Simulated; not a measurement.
Isoelectronic series with 46 electrons, all held in the configuration [Kr] 4d10, which need not be the ground one along the series. Calculated with a radial shooting solver on a logarithmic mesh with Libxc functionals: scalar-relativistic Kohn-Sham, LDA (Slater exchange, Perdew-Wang correlation), spin-polarised, spherical densities, point nucleus. Total energies (hartree) and orbital eigenvalues (hartree) (* marks an orbital that is empty in some or all of the ions):

| ion | E (hartree) | 5p* | 5s* | 4d | 4p | 4s |
|---|---|---|---|---|---|---|
| Ta27+ | -15263.7271 | -24.01425 | -26.27588 | -38.49533 | -45.37793 | -50.88126 |
| W28+ | -15766.9635 | -25.53068 | -27.91500 | -40.85135 | -47.97644 | -53.74738 |
| Re29+ | -16279.8527 | -27.09127 | -29.60351 | -43.27239 | -50.64528 | -56.69585 |
| Os30+ | -16802.4958 | -28.69610 | -31.34177 | -45.75847 | -53.38464 | -59.72751 |
| Ir31+ | -17334.9979 | -30.34529 | -33.13018 | -48.30962 | -56.19476 | -62.84324 |
| Pt32+ | -17877.4680 | -32.03894 | -34.96916 | -50.92586 | -59.07589 | -66.04397 |
| Au33+ | -18430.0199 | -33.77717 | -36.85914 | -53.60723 | -62.02827 | -69.33067 |
| Hg34+ | -18992.7715 | -35.56009 | -38.80060 | -56.35377 | -65.05216 | -72.70436 |
| Tl35+ | -19565.8458 | -37.38784 | -40.79401 | -59.16553 | -68.14784 | -76.16612 |
| Pb36+ | -20149.3707 | -39.26055 | -42.83989 | -62.04256 | -71.31559 | -79.71706 |
| Bi37+ | -20743.4797 | -41.17837 | -44.93878 | -64.98493 | -74.55571 | -83.35837 |
| Po38+ | -21348.3117 | -43.14144 | -47.09123 | -67.99269 | -77.86849 | -87.09129 |
| At39+ | -21964.0120 | -45.14992 | -49.29783 | -71.06591 | -81.25425 | -90.91710 |
| Rn40+ | -22590.7320 | -47.20396 | -51.55921 | -74.20466 | -84.71330 | -94.83718 |
| Fr41+ | -23228.6300 | -49.30372 | -53.87602 | -77.40902 | -88.24598 | -98.85294 |
| Ra42+ | -23877.8715 | -51.44938 | -56.24893 | -80.67907 | -91.85263 | -102.9659 |
| Ac43+ | -24538.6298 | -53.64111 | -58.67865 | -84.01489 | -95.53358 | -107.1776 |
| Th44+ | -25211.0864 | -55.87909 | -61.16596 | -87.41656 | -99.28921 | -111.4898 |
| Pa45+ | -25895.4316 | -58.16351 | -63.71162 | -90.88417 | -103.1199 | -115.9041 |
| U46+ | -26591.8652 | -60.49454 | -66.31647 | -94.41782 | -107.0259 | -120.4224 |

Cost: 20 timed runs behind this needed 0.29 to 0.55 s of wall time each (median 0.3 s), on one thread (processor not recorded).
